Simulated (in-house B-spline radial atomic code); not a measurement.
RPA and G0W0 for Fl8+, [Rn] 5f14 6d5 7s1, highest spin, as one setting changes: the highest l of the empty states. Start: r2SCAN. A dash marks a level of low quasi-particle weight. Computed with a B-spline radial code for spherical atoms: all electrons, scalar-relativistic (spin-free one-electron X2C), finite nucleus, each spin shell either full or empty, empty states to the listed l with an (l + 1/2)⁻⁴ tail; G0W0 by contour deformation at full frequency.

The configuration is carried over from the isoelectronic series.

Without the two-electron picture change, the correlation of inner shells comes somewhat too large for so heavy an element.

```json
{"highest l of the empty states": "5", "RPA summed (Eh)": "-8.7004", "RPA extrapolated (Eh)": "-10.577", "G0W0 level (eV)": "7s up -113.72"}
{"highest l of the empty states": "6", "RPA summed (Eh)": "?", "RPA extrapolated (Eh)": "?", "G0W0 level (eV)": "?"}
{"highest l of the empty states": "7", "RPA summed (Eh)": "-9.7847", "RPA extrapolated (Eh)": "-10.567", "G0W0 level (eV)": "7s up -113.72"}
{"highest l of the empty states": "8", "RPA summed (Eh)": "-10.007", "RPA extrapolated (Eh)": "-10.535", "G0W0 level (eV)": "7s up -113.71"}
{"highest l of the empty states": "9", "RPA summed (Eh)": "?", "RPA extrapolated (Eh)": "?", "G0W0 level (eV)": "?"}
{"highest l of the empty states": "10", "RPA summed (Eh)": "-10.222", "RPA extrapolated (Eh)": "-10.473", "G0W0 level (eV)": "7s up -113.70"}
{"highest l of the empty states": "11", "RPA summed (Eh)": "-10.275", "RPA extrapolated (Eh)": "-10.452", "G0W0 level (eV)": "7s up -113.70"}
```

Task: What belongs in the row for 9?

Result: RPA summed (Eh): -10.14; RPA extrapolated (Eh): -10.498; G0W0 level (eV): 7s up -113.70.

Task: What belongs in the row for 6?

Result: RPA summed (Eh): -9.402; RPA extrapolated (Eh): -10.607; G0W0 level (eV): 7s up -113.72.

Cost: 7 timed runs behind this needed 10 to 19 s of wall time each (median 14 s), on one thread (processor not recorded).
